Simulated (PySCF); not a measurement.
**Electron correlation in Po²⁺ (polonium, charge +2)**

[Xe] 4f14 5d10 6s2 6p2, high-spin 3P determinant. Computed with PySCF 2.14 in aug-cc-pVTZ-PP with one added diffuse shell each of d, f type with ECP60MDF (6s5p5d3f, 67 functions), with scalar relativity through the core potential. Frozen: 5s2 5p6 5d10; 4 electrons correlated.

MP2 pair energies summed by pair of shells (mhartree):

```
 pair  energy  share (%)
6s-6p  -23.86       62.3
6s-6s  -10.61       27.7
6p-6p   -3.82       10.0
```

Total MP2 correlation energy: -38.29 mhartree.

Same-spin part -6.76 and opposite-spin part -31.53 mhartree; SCS-MP2 scales them by 1/3 and 6/5 to -40.09 mhartree.

Spin-orbit coupling is strong in this species, so the high-spin LS determinant is a model state.
